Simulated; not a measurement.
All-electron atom: Sr II in [Ar] 3d10 4s2 4p5 5s2 (not the ground configuration). All-electron calculation, scalar-relativistic Kohn-Sham, r2SCAN, spin-polarised, spherical densities, finite nucleus; open shells are filled with parallel spins first (spin-orbit coupling, left out, can overturn this in heavy ions); meta-GGA in the generalised Kohn-Sham scheme; Fermi nuclear charge, rms radius 4.224 fm. Program: a radial shooting solver on a logarithmic mesh with Libxc functionals.

Unscreened Slater integrals over Kohn-Sham orbitals (cm^-1). They are taken over the spin-up orbitals.

integral    value
F0(5s,5s)   54313
F0(5s,4p)   67571
G1(5s,4p)  5121.4
F0(5s,4s)   68466
G0(5s,4s)  3178.6
F0(4p,4p)  131000
F2(4p,4p)   69184
F0(4p,4s)  138610
G1(4p,4s)   93749
F0(4s,4s)  147920

Derived for the open shells (J is the average intra-shell exchange parameter used in DFT+U). 4p: J = F2/5 = 13840 cm^-1.

Cost: the calculation behind this needed 0.16 s (wall time) on one thread (processor not recorded).
